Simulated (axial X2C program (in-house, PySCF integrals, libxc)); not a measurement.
Ω levels of NCmO²⁺ from open-shell CI on f(δφ)3 f(π)0

Calculated with an in-house all-electron X2C program for linear molecules (integrals from PySCF): two-component X2C with atomic mean-field Coulomb and Gaunt terms, basis N dyall-v3z, Cm dyall-v3z, O dyall-v3z (cores contracted in-house). Orbitals come from Hartree–Fock averaged over the configuration Cm f(δφ)3 f(π)0; CI then distributes these electrons over the f(δφ), f(π) shells of Cm.

N–Cm–O held linear, bonds 1.574 and 1.680 Å (the second held) (near the minimum of the configuration average).

Active spinors (ω > 0):

```csv
shell,ω,ε (eV),character
f(δφ),5/2,-19.81,100% Cm f
f(δφ),3/2,-19.68,97% Cm f
f(δφ),5/2,-18.57,100% Cm f
f(δφ),7/2,-18.41,100% Cm f
f(π),1/2,-12.73,"51% Cm f, 21% N p, 13% O p"
f(π),3/2,-12.20,"49% Cm f, 23% N p, 14% O p"
```

Lowest levels of this model:

| Ω | energy (cm⁻¹) | g∥ | configuration |
| --- | --- | --- | --- |
| 3/2 | 0 | 1.18 | 100% f(δφ)3 |
| 5/2 | 3215 | 4.28 | 100% f(δφ)3 |
| 1/2 | 7258 | 1.86 | 99% f(δφ)3 |
| 3/2 | 7936 | 1.12 | 99% f(δφ)3 |
| 5/2 | 8102 | 5.62 | 99% f(δφ)3 |
| 7/2 | 8149 | 8.17 | 100% f(δφ)3 |
| 7/2 | 11826 | 9.37 | 99% f(δφ)3 |
| 9/2 | 12255 | 11.69 | 100% f(δφ)3 |
| 13/2 | 13355 | 12.06 | 99% f(δφ)3 |
| 15/2 | 13860 | 14.57 | 100% f(δφ)3 |
| 5/2 | 18742 | 5.38 | 100% f(δφ)3 |
| 3/2 | 19032 | 3.23 | 98% f(δφ)3 |
| 7/2 | 21049 | 8.08 | 99% f(δφ)3 |
| 5/2 | 21060 | 4.60 | 100% f(δφ)3 |
| 3/2 | 21660 | 2.40 | 98% f(δφ)3 |
| 17/2 | 22321 | 18.00 | 100% f(δφ)3 |
| 15/2 | 24952 | 15.56 | 99% f(δφ)3 |
| 9/2 | 25698 | 10.19 | 98% f(δφ)3 |
| 7/2 | 27037 | 7.26 | 99% f(δφ)3 |
| 5/2 | 27377 | 4.65 | 99% f(δφ)3 |

g∥ is the magnitude of 2⟨Lz + ge Sz⟩ for the +Ω component.

Question: From Ω and g∥ of the lowest level, whose 2⟨Lz + ge Sz⟩ is positive, find ⟨Sz⟩ and ⟨Lz⟩ (ge = 2.0023).

Answer: Ω = ⟨Lz⟩ + ⟨Sz⟩ = 3/2 and ⟨Lz⟩ + ge⟨Sz⟩ = 0.590, so ⟨Sz⟩ = -0.91 and ⟨Lz⟩ = 2.41.

Occupations of the active spinors in the lowest level by ω, shell by shell in order of energy: -7/2: 0.04; -5/2: 0.90 0.05; -3/2: 0.00 0.00; -1/2: 0.00; 1/2: 0.01; 3/2: 0.98 0.00; 5/2: 0.84 0.14; 7/2: 0.03. The leading determinant has weight 0.79 among 23.

This point took 6.8 s on 1 thread of Intel(R) Xeon(R) Platinum 8375C CPU @ 2.90GHz (Ice Lake), with other jobs on the host.

Dynamic correlation is missing, so gaps between terms are too wide and other configurations may lie lower; the lowest level listed is that of this model, not necessarily the ground state. At most 6 roots were kept for each Ω > 0 (twice that for Ω = 0) within 3.5 eV of the lowest, so higher up levels can be missing between those listed; levels with Ω > 0 are doubly degenerate and listed once, Ω = 0 levels singly. Some active spinors are only partly of the character that their shell is named for, so the shell names and counts are nominal. States that fill the shells left empty in the average are placed too high. The molecule was held linear; bending was not examined.
